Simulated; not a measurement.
Single points on the cluster NbC₈⁺.

```yaml
crystal:
  periodic: [false, false, false]
  atoms:
    - {symbol: Nb, position_ang: [2.597673, -1.351008, 0.102009]}
    - {symbol: C, position_ang: [-0.398610, 1.709880, -0.041368]}
    - {symbol: C, position_ang: [-0.486423, -1.579869, 0.012793]}
    - {symbol: C, position_ang: [-1.755550, 1.761733, -0.082532]}
    - {symbol: C, position_ang: [0.824319, -1.892729, 0.057238]}
    - {symbol: C, position_ang: [1.720302, 0.382964, 0.045188]}
    - {symbol: C, position_ang: [-1.820608, 0.451528, -0.063931]}
    - {symbol: C, position_ang: [-1.530533, -0.849684, -0.031706]}
    - {symbol: C, position_ang: [0.849430, 1.367194, 0.002308]}
basis:
  gaussian: {orbitals: def2-TZVP, initial_orbitals: start.molden}
total_charge: 1
hamiltonian: {xc: pbe, dispersion: d4}
scf: {omitted_lower_state_checks: [starts]}
output: {forces: true, orbitals: {seedname: orbitals}}
```

The file start.molden holds the orbitals of an earlier run on this structure, at another level or in another basis.

```sh
$ dft run in.yaml --threads 4 --pin off --events-out ev --progress --plain --max-ram 4787MiB
```

Shortened log:

```
Functional definition: PBE
1758 factors; their error is unknown
mean field evaluation 1: about -9821.7496 eV, gradient 1.1e1 eV
mean field evaluation 2: about -9821.9425 eV, gradient 2.3e-1 eV
mean field evaluation 4: about -9821.9196 eV, gradient 2.0e-3 eV
mean field evaluation 8: about -9821.9196 eV, gradient 2.2e-5 eV
mean field -9821.91962985 eV, -360.9488888608 hartree, gradient 2.2e-5 eV, S^2 0.000000; 0 other end points of the search recorded, 0 dependent functions left out
reference -9821.91967320 eV, -360.9488904538 hartree; 30, 30 occupied and 258, 258 virtual orbitals, 1758 factors
Total energy: -9822.32851068 eV, -360.9639149542 hartree
Atom 0 at     2.597673    -1.351008     0.102009 Å, force    -0.120402     0.037883    -0.005058 eV/Å
Atom 1 at    -0.398610     1.709880    -0.041368 Å, force     0.432881    -0.342428     0.020135 eV/Å
Atom 2 at    -0.486423    -1.579869     0.012793 Å, force    -0.184209     0.438195    -0.016278 eV/Å
Atom 3 at    -1.755550     1.761733    -0.082532 Å, force     0.223135    -0.431355     0.009592 eV/Å
Atom 4 at     0.824319    -1.892729     0.057238 Å, force    -0.441946     0.156040    -0.013634 eV/Å
Atom 5 at     1.720302     0.382964     0.045188 Å, force    -0.467510     0.413444    -0.020390 eV/Å
Atom 6 at    -1.820608     0.451528    -0.063931 Å, force     0.300374    -0.132154     0.018702 eV/Å
Atom 7 at    -1.530533    -0.849684    -0.031706 Å, force     0.547033     0.092971     0.012621 eV/Å
Atom 8 at     0.849430     1.367194     0.002308 Å, force    -0.289358    -0.232595    -0.005690 eV/Å
Dipole moment:     1.066574    -0.549519     0.042049 e Å
Checks for a lower state left out: starts
```

It took 4 s on 4 threads of Intel Xeon on a shared host.

The first input with `gaussian: {orbitals: def2-SVP, initial_orbitals: start.molden}`, `hamiltonian: {xc: pbe0, dispersion: d4}`, `output: {orbitals: {seedname: orbitals}}` (abridged; 2 s):

```
Functional definition: PBE0
mean field -9810.59183810 eV, -360.5326001923 hartree, gradient 1.6e-5 eV, S^2 0.000000
Total energy: -9810.94332901 eV, -360.5455172447 hartree
Checks for a lower state left out: starts
```

As the first input, with `hamiltonian: {xc: pbe0, dispersion: d4}`, `output: {orbitals: {seedname: orbitals}}` (abridged; 8.5 s):

```
Functional definition: PBE0
mean field evaluation 16: about -9819.9079 eV, gradient 1.9e-5 eV
mean field -9819.90787915 eV, -360.8749583863 hartree, gradient 2.0e-5 eV, S^2 0.000000
Total energy: -9820.25936731 eV, -360.8878753379 hartree
Checks for a lower state left out: starts
```

First input, but with `hamiltonian: {xc: {name: wB97X-V}}`, `output: {orbitals: {seedname: orbitals}}` (abridged; 18 s):

```
Functional definition: wB97X-V
mean field -9825.51481873 eV, -361.0810096151 hartree, gradient 2.7e-5 eV, S^2 0.000000
Total energy: -9825.51481661 eV, -361.0810095373 hartree
Checks for a lower state left out: starts
```

As the first input, with `hamiltonian: {xc: {name: revPBE}, dispersion: d4}`, `output: {orbitals: {seedname: orbitals}}` (abridged; 3 s):

```
Functional definition: revPBE
mean field -9831.12473539 eV, -361.2871702501 hartree, gradient 1.5e-5 eV, S^2 0.000000
Total energy: -9832.25250710 eV, -361.3286150957 hartree
Checks for a lower state left out: starts
```

As the first input, with `gaussian: {orbitals: def2-SVP, initial_orbitals: start.molden}`, `output: {orbitals: {seedname: orbitals}}` (abridged; 1.4 s):

```
Functional definition: PBE
mean field -9812.63222764 eV, -360.6075831246 hartree, gradient 2.5e-5 eV, S^2 0.000000
Total energy: -9813.04111310 eV, -360.6226093883 hartree
Checks for a lower state left out: starts
```

As the first input, with `hamiltonian: {xc: {name: LC-wPBE}}`, `output: {orbitals: {seedname: orbitals}}` (abridged; 6.5 s):

```
Functional definition: LC-wPBE
mean field -9821.35650355 eV, -360.9281943509 hartree, gradient 3.2e-5 eV, S^2 0.000000
Total energy: -9821.35650356 eV, -360.9281943512 hartree
Checks for a lower state left out: starts
```

Geometry: PBE-D4/def2-SVP.

In the def2 sets Nb takes a core potential; there is no spin–orbit coupling. LC-ωPBE has ω = 0.4 bohr⁻¹. The restricted singlet is unstable towards broken spin symmetry in Hartree–Fock (as tested in another run); at PBE-D4/def2-TZVP, PBE0-D4/def2-SVP, PBE0-D4/def2-TZVP, ωB97X-V/def2-TZVP and others this wasn't settled. No other spin state of charge 1 was run. The structure comes from a short search, and lower isomers may exist.
